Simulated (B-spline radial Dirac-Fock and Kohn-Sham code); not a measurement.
Form factor and incoherent scattering function of Md²⁺

System: mendelevium as Md²⁺, [Rn] 5f13.

Model: Dirac-Fock densities. Program: a B-spline atomic structure program. f₀ is the Fourier transform of the spherical electron density, S the Waller-Hartree incoherent function, and s = sin θ/λ.

| s (Å⁻¹) | f₀ | S |
| --- | --- | --- |
| 0 | 99.000 | 0.000 |
| 0.04 | 98.400 | 0.682 |
| 0.06 | 97.667 | 1.486 |
| 0.07 | 97.199 | 1.980 |
| 0.09 | 96.079 | 3.114 |
| 0.12 | 93.993 | 5.049 |
| 0.15 | 91.520 | 7.084 |
| 0.19 | 87.822 | 9.725 |
| 0.24 | 82.906 | 12.754 |
| 0.31 | 76.116 | 16.595 |
| 0.4 | 68.301 | 21.174 |
| 0.51 | 60.451 | 26.285 |
| 0.65 | 52.674 | 32.093 |
| 0.84 | 44.781 | 38.983 |
| 1.07 | 37.780 | 46.078 |
| 1.37 | 30.948 | 53.616 |
| 1.75 | 24.219 | 60.359 |
| 2.24 | 18.170 | 66.680 |
| 2.87 | 14.121 | 73.305 |
| 3.67 | 11.391 | 79.600 |
| 4.7 | 8.450 | 84.685 |
| 6.01 | 5.979 | 88.695 |
| 7.69 | 4.659 | 91.925 |

f₀ starts at the number of electrons, 99, and has fallen to half at s ≈ 0.73 Å⁻¹. The sum of ⟨r²⟩ over the electrons is 51.37 bohr².

Values without a named source are computed, but for edge energies of neutral atoms, which are taken from tables.
